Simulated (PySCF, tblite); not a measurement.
C5H6F3PSi.
Structure used (GFN2-xTB), in Å, numbered top down from 1:
```
atom  x, y, z in Å
C1    -1.6373   -1.7248    0.2248
C2    -0.5330   -0.9773    0.2451
C3    -0.5276    0.4558    0.1534
Si4   -2.1123    1.4138   -0.2768
P5     0.8373    1.4348    0.3858
C6     2.1324    0.2101    0.8906
F7     1.9450   -0.4959    2.0243
C8     3.2979    0.1262    0.2585
F9     3.5306    0.8103   -0.8574
F10    4.3377   -0.6317    0.5721
H11   -2.6197   -1.2898    0.1509
H12   -1.5879   -2.7977    0.2969
H13    0.4244   -1.4781    0.3330
H14   -3.0801    1.2720    0.8151
H15   -1.7412    2.8178   -0.4470
H16   -2.6738    0.8635   -1.5131
```

Method: PBE0/pcSseg-1 in PySCF (dipole) on a GFN2-xTB geometry, gas phase.

Masses are those of the commonest isotopes; rigid-rotor values at the optimised geometry. The values belong to one conformer with, in the numbering `[CH2:1]=[CH:2]/[C:3]([SiH3:4])=[P:5]\[C:6]([F:7])=[C:8]([F:9])[F:10]`, C1–C2–C3–Si4 -10°, C3–P5–C6–F7 -62°.

**Question.** Give the principal moments of inertia and the rotational constants in cm⁻¹.

**Answer.** Ia = 289.31, Ib = 985.61, Ic = 1126.42 u·Å²; 505379 MHz·u·Å²/I gives 1747, 512.8 and 448.7 MHz, that is A = 0.05827, B = 0.01710, C = 0.01497 cm⁻¹.

**Question.** What kind of rotor is it?

**Answer.** A near-prolate asymmetric top; Ray's κ = -0.901.

**Question.** What does the inertial defect say?

**Answer.** Not planar: Δ = Ic − Ia − Ib = -148.50 u·Å². For a rigid frame Δ = −2 Σ m c², so Σ m c² = 74.25 u·Å² lies off the ab plane: 5.16 from hydrogen and 69.09 from heavier atoms. The atom farthest from that plane is 1.33 Å away.

**Question.** Give the other two planar moments, Paa and Pbb, and the rms extents of the mass along the axes.

**Answer.** Paa = Σ m a² = (Ib + Ic − Ia)/2 = 911.36 and Pbb = Σ m b² = (Ia + Ic − Ib)/2 = 215.06 u·Å². With the mass M = 181.99 u, the rms extents √(P/M) along a, b and c are 2.24, 1.09, 0.64 Å.

**Question.** Where do the levels up to J = 3 lie, in K?

**Answer.** Above 0(0,0), as E/k:
J = 1: 1(0,1) 0.046, 1(1,1) 0.105, 1(1,0) 0.108
J = 2: 2(0,2) 0.138, 2(1,2) 0.195, 2(1,1) 0.204, 2(2,1) 0.381, 2(2,0) 0.382
J = 3: 3(0,3) 0.276, 3(1,3) 0.328, 3(1,2) 0.347, 3(2,2) 0.520, 3(2,1) 0.520, 3(3,1) 0.824, 3(3,0) 0.824
Those of J = 1 are B + C, A + C and A + B.

**Question.** Predict some low-J microwave lines.

**Answer.** The dipole components are |μa| = 1.63 D, |μb| = 0.75 D, |μc| = 0.78 D. Intensities carry the squares of the components, which stand as 1.00 : 0.21 : 0.23 (a : b : c). Some lines, for components of 0.1 D or more:

```
type  branch         J(Ka,Kc)   MHz  lower level (cm⁻¹)
   b       R  2(0,2) ← 1(1,1)   686               0.073
   c       Q  2(1,2) ← 2(0,2)  1172               0.096
   b       Q  3(1,2) ← 3(0,3)  1469               0.192
   a       R  2(0,2) ← 1(0,1)  1920               0.032
   b       R  1(1,1) ← 0(0,0)  2196               0.000
   a       R  3(1,3) ← 2(1,2)  2787               0.135
   a       R  3(1,2) ← 2(1,1)  2979               0.142
   b       R  2(1,2) ← 1(0,1)  3093               0.032
   b       Q  3(2,1) ← 3(1,2)  3620               0.241
   c       Q  2(2,1) ← 2(1,1)  3702               0.142
   b       Q  2(2,1) ← 2(1,2)  3895               0.135
   b       Q  3(2,2) ← 3(1,3)  3992               0.228
   c       R  2(2,0) ← 1(1,0)  5692               0.075
   c       Q  3(3,1) ← 3(2,1)  6320               0.362
   b       Q  3(3,0) ← 3(2,1)  6320               0.362
   b       R  3(3,1) ← 2(2,0)  9214               0.265
```

Its GFN2-xTB frequencies are all real (lowest 22 cm⁻¹). Constants of a rigid frame at the computed geometry: no zero-point averaging, no centrifugal distortion. A rigid rotor knows nothing of internal rotation, which can split or shift real lines.

The run took about 60 s of CPU time (one thread, shared machine). This is the PBE0/pcSseg-1 job that gave the dipole, with the shieldings it also computed.
